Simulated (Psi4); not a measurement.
C$_{4}$H$_{6}$, triplet (typed; the unrestricted solution is spin-contaminated), at a GFN2-xTB geometry (a higher spin typed on purpose: for a closed-shell molecule this is an excited state), with bond 10-4 at 1.5 times its length.

The Psi4 input:
```
memory 2 GB

molecule {
0 3
C     1.75459894    0.26377965   -0.67660968
C     0.65006782   -0.06047826    0.17782132
C    -0.68699479    0.05653341   -0.16793300
C    -1.72770442   -0.25764166    0.66056493
H     2.19484393    1.24621075   -0.67237424
H     2.20858178   -0.47942751   -1.30949762
H     0.87209543   -0.42840088    1.17912116
H    -0.91126285    0.42192830   -1.16243482
H    -2.74878768   -0.14912379    0.34462915
H    -1.46906161   -0.80769778    2.15595985
}

set {
  basis sto-3g
  reference uhf
  stability_analysis check
  scf_type pk
}

energy('scf')
print_variables()
```

Problem. What does this run give for the nuclear repulsion energy, total energy, dipole moment, <S^2>, number of basis functions?

Solution. 
| Quantity | Value |
|---|---|
| nuclear repulsion energy | 101.4326 Eh |
| total energy | -305.753719 Ry |
| dipole moment | 0.18 D |
| <S^2> | 2.579 |
| number of basis functions | 26 |

These values belong to the state on which the SCF converged, which isn't shown to be the lowest.
